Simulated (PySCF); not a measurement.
FGeH5N2, SMILES [F][GeH]([NH2])[NH2]. Atoms are numbered in the order given.

```xyz
9

Ge    -0.0561     0.1829    -0.1953
N      1.3455    -0.8041    -0.7554
N     -1.3435    -0.9961     0.2886
F      0.2384     1.0565     1.2919
H     -0.3430     1.2794    -1.2330
H      1.6477    -1.5371    -0.1204
H      2.1467    -0.3057    -1.1287
H     -2.1117    -0.6074     0.8269
H     -1.7034    -1.5881    -0.4536
```

Coordinates come from a PBE0-D3(BJ)/def2-SVP optimisation. This is a generated structure with no PubChem entry under its InChIKey; it may be hypothetical. Other conformers were not sampled.

Calculation: PBE/def2-TZVP in PySCF.

ESP charges are fitted to the potential on shells at 1.4 to 2.0 van der Waals radii. Atomic charges (e):

```
atom  ESP fit  Löwdin  meta-Löwdin
----  -------  ------  -----------
Ge1       [?]    0.24         1.04
N2      -0.92   -0.33        -0.69
N3      -0.83   -0.33        -0.70
F4      -0.35   -0.14        -0.51
H5        [?]   -0.06        -0.09
H6        [?]    0.16         0.24
H7        [?]    0.15         0.24
H8        [?]    0.15         0.24
H9        [?]    0.15         0.24
```

Q: Fill in the missing entries. (Estimate from the structure and the level; the computed values follow.)

A: 
- Ge1, ESP fit: 0.81
- H5, ESP fit: -0.10
- H6, ESP fit: 0.38
- H7, ESP fit: 0.35
- H8, ESP fit: 0.33
- H9, ESP fit: 0.33
